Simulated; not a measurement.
The nobelium ion No2+ is in [Rn] 5f14. Method: scalar-relativistic Kohn-Sham, r2SCAN, spin-polarised, spherical densities, finite nucleus; meta-GGA in the generalised Kohn-Sham scheme; Fermi nuclear charge, rms radius of each element as measured or else 0.836 A^(1/3) + 0.57 fm; computed with a radial shooting solver on a logarithmic mesh with Libxc functionals. Open shells are filled with parallel spins first. One electron is removed from 6p, 5d, 5f, 6s in turn, with full relaxation. Which removal costs least, and what does each cost?

Answer. 5f 28.588 eV; 6p 47.575 eV; 6s 87.026 eV; 5d 172.98 eV. The 5f electron leaves first.

Time and hardware: 5 timed runs behind this took 0.31 to 0.37 s of wall time each (median 0.32 s), on one thread (processor not recorded).
